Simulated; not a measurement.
`CC(C)=C[SiH3]` + `C[SiH](N)S` → `C[SiH](S)N[SiH3]` + `C=C(C)C`  (ligand exchange at the Si–C bond)

Computed with an electronic-structure code on PBE0-D4/def2-TZVP structures; ΔE is electronic, products minus reactants. CCSD(T)/CBS is the MP2 limit (def2-TZVPP, def2-QZVPP) plus CCSD(T) − MP2 in def2-TZVPP, frozen cores. This one scheme is used for every species. DFT in def2-TZVPP. One conformer a species, not always the lowest.

```
           species  PBE-D4 energy (Eh)
   `CC(C)=C[SiH3]`          -447.61248
      `C[SiH](N)S`          -784.44914
`C[SiH](S)N[SiH3]`         -1075.01855
         `C=C(C)C`          -157.06230
```

Question: Work out ΔE.

Answer: ΔE = (-1075.01855) + (-157.06230) − (-447.61248) − (-784.44914) = -0.01923 Eh = -50.5 kJ/mol. CCSD(T)/CBS gives -60.1 kJ/mol.

Largest T1 diagnostic among the species: 0.011.

From PBE to PBE0 (25 % exact exchange), in def2-TZVPP and without D4, ΔE moves by −3.7 kJ/mol. In def2-TZVPP, CCSD(T) changes the Hartree–Fock value by +8.0 kJ/mol (the triples alone add +1.5 kJ/mol) and MP2 changes it by +7.2 kJ/mol.

Wall-clock times of runs on species here: PBE0-D4/def2-TZVP vibrational analysis (2 runs), 95 s to 3.3 min each. They ran on 4 threads of Arm Neoverse V1 or Arm Neoverse V2. Shared hosts; development build.
